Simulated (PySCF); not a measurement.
**Hf(C5H4Cl)Cl3 (Cl[c-]12->[Hf+]345([Cl])([Cl])([Cl])<-[cH]([cH]->3[cH]->41)[cH]->52, C5H4Cl4Hf): shieldings with and without spin–orbit coupling**

Cartesian coordinates in Å; atom numbers follow the order of the lines, from 1:
```xyz
14

Hf    0.0738    0.0294   -1.3554
C     0.5295   -0.9860    0.8950
Cl    1.4067   -2.4581    0.9462
C    -0.8774   -0.8740    0.7806
C    -1.1835    0.5081    0.7398
C     0.0290    1.2356    0.8233
C     1.0982    0.3112    0.9150
H    -1.5767   -1.7059    0.7274
H    -2.1799    0.9369    0.6378
H     0.1258    2.3206    0.7983
H     2.1602    0.5381    0.9837
Cl    2.2940    0.0444   -2.1335
Cl   -0.9557    1.8866   -2.3623
Cl   -0.9633   -1.8307   -2.3527
```

Method: GIAO shieldings at PBE0/pcSseg-1 (x2c-TZVPall-2c with s functions decontracted on Hf, pcSseg-1 with s functions decontracted on Cl), no solvent, Gaussian nuclear model, PBE0-D3(BJ)/def2-SVP geometry; PySCF 2.14 with density-fitted X2C routines.

Equivalent atoms are averaged.

Isotropic shieldings, scalar-relativistic X2C:
```csv
atoms,σ (ppm)
Hf1,4532
Cl3,739.5
Cl12/Cl13/Cl14,558.1
C2,56.3
C4/C7,64.7
C5/C6,67.8
H8/H11,24.68
H9/H10,24.90
```

Problem. Give the shieldings of the two-component calculation and the changes.

Solution. 
| atoms | place against the nearest atom past Zn | spin change | σ, full (ppm) |
| --- | --- | --- | --- |
| Hf1 | itself | +3165 | 7697 |
| Cl3 | 2 bonds away | +31.5 | 771.0 |
| Cl12/Cl13/Cl14 | bonded | +33.3 | 591.5 |
| C2 | bonded | +2.8 | 59.2 |
| C4/C7 | bonded | +0.4 | 65.1 |
| C5/C6 | bonded | -0.6 | 67.3 |
| H8/H11 | 2 bonds away | -0.03 | 24.64 |
| H9/H10 | 2 bonds away | +0.05 | 24.95 |

Spin change: spin–orbit X2C less spin-free X2C; at a heavy nucleus it also holds the spin-dependent field terms, which shield all compounds of the element alike (a few ppm at F already). Among H and C the largest spin change is at C2 (bonded): shielded by 2.8 ppm, so its chemical shift falls against a spin-free estimate.

Problem. How much does spin–orbit coupling lower the total energy, and what happens to the HOMO–LUMO gap?

Solution. With screened-nuclear spin–orbit coupling the energy falls by 267.2 eV, nearly all of it in the cores of the heavy atoms; the gap goes from 5.88 to 5.81 eV.

Run times: of two timed runs behind this (inputs of 14 atoms), the shorter needed 3.5 min of wall time and the longer 14 min, on one thread of Intel Xeon 6975P-C. The hosts were shared with other jobs.
